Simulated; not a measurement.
Values are calculated unless marked as measured or tabulated.
Task: Db I, 105 electrons, occupied as [Rn] 5f14 6d2 7s2 7d1 (not the ground configuration). Level of theory: non-relativistic Kohn-Sham, PBE, spin-polarised, spherical densities, point nucleus; open shells are filled with parallel spins first (spin-orbit coupling, left out, can overturn this in heavy ions); relativity is left out, which matters for an element this heavy (a radial shooting solver on a logarithmic mesh with Libxc functionals). Some entries of the table are withheld. Estimate them.

| orbital | occ. | eigenvalue (Ry) | <1/r> (bohr^-1) |
|---|---|---|---|
| 1s down | 1 | -9716.023 | 104.4 |
| 1s up | 1 | -9716.023 | 104.4 |
| 2s up | 1 | -1731.136 | 24.91 |
| 2s down | 1 | -1731.132 | 24.91 |
| 2p up | 3 | -1682.373 | 24.96 |
| 2p down | 3 | -1682.370 | 24.96 |
| 3s up | 1 | -455.7424 | 9.925 |
| 3s down | 1 | -455.7413 | 9.925 |
| 3p up | 3 | -431.1682 | 9.898 |
| 3p down | 3 | -431.1671 | 9.898 |
| 3d up | 5 | -385.2376 | 9.866 |
| 3d down | 5 | -385.2355 | 9.866 |
| 4s up | 1 | -123.3535 | 4.616 |
| 4s down | 1 | -123.3514 | 4.616 |
| 4p up | 3 | -111.4699 | 4.548 |
| 4p down | 3 | -111.4676 | 4.548 |
| 4d up | 5 | -89.16915 | 4.417 |
| 4d down | 5 | -89.16622 | 4.417 |
| 4f up | 7 | -57.84907 | 4.225 |
| 4f down | 7 | -57.84635 | 4.225 |
| 5s up | 1 | -28.14087 | 2.230 |
| 5s down | 1 | -28.13573 | 2.230 |
| 5p up | 3 | -23.14317 | 2.144 |
| 5p down | 3 | -23.13818 | 2.143 |
| 5d up | 5 | -14.17175 | 1.953 |
| 5d down | 5 | -14.16628 | 1.953 |
| 6s up | 1 | -4.34226 | 0.9453 |
| 6s down | 1 | -4.27637 | 0.9507 |
| 5f up | 7 | -3.18163 | 1.539 |
| 5f down | 7 | -3.16681 | 1.543 |
| 6p up | 3 | -2.89280 | 0.8460 |
| 6p down | 3 | -2.81440 | 0.8513 |
| 6d up | 2 | -0.80464 | (1) |
| 6d down | 0 | -0.71451 | (2) |
| 7s up | 1 | -0.56723 | 0.3532 |
| 7s down | 1 | -0.51848 | 0.3440 |
| 7d up | 1 | -0.05871 | 0.1295 |

Result: 
(1) 6d up <1/r> (bohr^-1): 0.5987
(2) 6d down <1/r> (bohr^-1): 0.5946

Run time: the calculation behind this needed 0.47 s on one thread (processor not recorded).
